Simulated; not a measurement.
Input file for C₂H₅ClGa (`[CH2][Ga]([CH3])[Cl]`) radical:

```yaml
crystal:
  periodic: [false, false, false]
  atoms:
    - {symbol: C, position_ang: [-1.109938, 1.350917, -0.903561]}
    - {symbol: Ga, position_ang: [-0.475989, -0.181541, 0.074318]}
    - {symbol: C, position_ang: [1.332323, -0.751660, 0.534596]}
    - {symbol: Cl, position_ang: [-2.070528, -1.470935, 0.773541]}
    - {symbol: H, position_ang: [-0.452920, 2.105217, -1.328023]}
    - {symbol: H, position_ang: [-2.167951, 1.526778, -1.073599]}
    - {symbol: H, position_ang: [1.492292, -1.776287, 0.193551]}
    - {symbol: H, position_ang: [2.089891, -0.104343, 0.091779]}
    - {symbol: H, position_ang: [1.451322, -0.744346, 1.620300]}
basis:
  gaussian: {orbitals: def2-TZVPP}
magnetization: {spin_polarized: true, initial_magnetization: 1}
correlation: {method: ccsd_t}
scf: {omitted_lower_state_checks: [cluster_reference]}
output: {orbitals: {seedname: orbitals}}
```

```sh
$ dft run in.yaml --threads 4 --pin off --events-out ev --progress --plain --max-ram 10444MiB
```

The program prints (abridged):

```
Functional definition: HF
1319 factors; integrals over basis functions are off by at most 1.2e-3 eV
mean field evaluation 1: about -66977.4243 eV, gradient 2.2e1 eV
mean field evaluation 2: about -66977.4278 eV, gradient 2.2e1 eV
mean field evaluation 4: about -66979.9258 eV, gradient 3.0e0 eV
mean field evaluation 8: about -66979.9716 eV, gradient 1.9e-3 eV
mean field -66979.97158891 eV, -2461.4685552369 hartree, gradient 3.3e-6 eV, S^2 0.760415; 0 other end points of the search recorded, 0 dependent functions left out
16 core orbitals not correlated: weight in the atoms' cores, before any rotation towards them, 1.000 or more for the frozen orbitals, at most 0.000 for the correlated occupied ones
reference -66979.97158891 eV, -2461.4685552369 hartree; 17, 16 occupied and 189, 190 virtual orbitals, 1319 factors
second order -19.95314930 eV of doubles, -0.00000000 eV of singles
cycle   1  -20.41235103 eV  change   -4.6e-1 eV  update   9.9e-2
cycle   2  -20.95507260 eV  change   -5.4e-1 eV  update   3.0e-2
cycle   3  -21.05753416 eV  change   -1.0e-1 eV  update   1.5e-2
cycle   4  -21.05415905 eV  change    3.4e-3 eV  update   4.2e-3
cycle   5  -21.05270183 eV  change    1.5e-3 eV  update   1.8e-3
cycle   6  -21.05286857 eV  change   -1.7e-4 eV  update   6.9e-4
cycle   7  -21.05293869 eV  change   -7.0e-5 eV  update   2.8e-4
cycle   8  -21.05301281 eV  change   -7.4e-5 eV  update   9.7e-5
cycle   9  -21.05302794 eV  change   -1.5e-5 eV  update   4.8e-5
cycle  10  -21.05299293 eV  change    3.5e-5 eV  update   1.7e-5
perturbative correction -0.84799915 eV, -0.0311633940 hartree
Total energy: -67001.87258098 eV, -2462.2734018507 hartree
Checks for a lower state left out: cluster_reference
```

It took 2.9 min on 4 threads of an Intel Xeon 6975P-C on a shared host, with 4.3 GiB of host memory at the peak.

The correlation energy is -21.901 eV, 3.9 % of it from (T); the T1 diagnostic reads 0.0115.
